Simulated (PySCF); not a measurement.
Family: boranes of cluster implantation. Gas-phase values, no solvent. Each species was relaxed from one start; no search for lower structures was made at this level.

These are B3LYP-D3(BJ)/def2-SVP run with PySCF values and carry that method's errors. All candidates: neutral, multiplicity 1. B3LYP has the VWN-RPA correlation part, as in Gaussian. Excitations are Tamm–Dancoff values on a coarser integration grid. The basis has no diffuse functions, so Rydberg states are missing or too high.

```json
{
 "S1 excitation (TDA)": "7.19 eV",
 "dipole_moment": "4.31 D",
 "HOMO": "-8.74 eV"
}
```

Problem. Which member has these values?
A. ortho-carborane
B. diborane(6), B2H6
C. decaborane(14), B10H14

Solution. A, ortho-carborane. The others give diborane(6), B2H6: 6.48 eV, 0.00 D, -8.97 eV; decaborane(14), B10H14: 4.82 eV, 3.19 D, -8.33 eV
